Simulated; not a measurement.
Reactions of C$_{2}$H$_{4}$FNO, SMILES `O=CNCF`.

Program: an electronic-structure code. Geometries: PBE0-D4/def2-TZVP. ΔE: electronic, gas phase. CCSD(T)/CBS adds triple-zeta CCSD(T) − MP2 to the extrapolated MP2 energy (def2 sets, frozen cores). This one scheme is used for every species. DFT in def2-TZVPP. Each species was taken in one conformer, which may not be the lowest.

| reaction | CCSD(T)/CBS(def2) (eV) |
| --- | --- |
| `O=CNCF` + `OC[SiH2]O` → `O=CO[SiH2]CO` + `NCF` | 0.04 |
| `O=CNCF` + `CBN` → `CBNCF` + `NC=O` | ? |
| `O=CNCF` + `N[SiH](S)Cl` → `N[Si](S)(Cl)C=O` + `NCF` | 0.55 |
| `O=CNCF` + `N[SiH2][SiH3]` → `FCN[SiH2][SiH3]` + `NC=O` | -0.02 |

Fill in the missing values. (Estimate.)

The program gave: `O=CNCF` + `CBN` → `CBNCF` + `NC=O`: +0.02 eV.

Largest T1 diagnostic: 0.016, for `NC=O`.

Wall-clock times of runs on species here: CCSD(T)/def2-TZVPP single point (11 runs), 1.8 s to 7.9 min each. They ran on 2 to 4 threads of various AMD EPYC and Arm Neoverse processors (where recorded), plus one NVIDIA H100 GPU for one of the runs. Some shared hosts and GPUs; development build.
